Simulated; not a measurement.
Species: Sb+. Configuration: [Kr] 4d10 5s2 5p2. Method: Dirac Kohn-Sham, AM05, spin-unpolarised, spherical densities, finite nucleus; open shells are shared between the two j in proportion to 2j + 1; Fermi nuclear charge, rms radius 4.6802 fm; computed with a radial shooting solver on a logarithmic mesh with Libxc functionals.

Spin-orbit splittings of the eigenvalues, e(l+1/2) - e(l-1/2), with zeta = 2 splitting/(2l+1) and mean radii in bohr:

shell  occ.  splitting (eV)  zeta (eV)  <r> j=l-1/2  <r> j=l+1/2
2p        6           251.4      167.6       0.1033       0.1088
3p        6           46.39      30.93       0.3211       0.3325
3d       10           9.652      3.861       0.3035       0.3071
4p        6           8.640      5.760       0.8324       0.8619
4d       10           1.252     0.5007        1.021        1.035
5p        2          0.7544     0.5030        2.591        2.692

The calculation behind this took 0.15 s of wall time on one thread (processor not recorded).
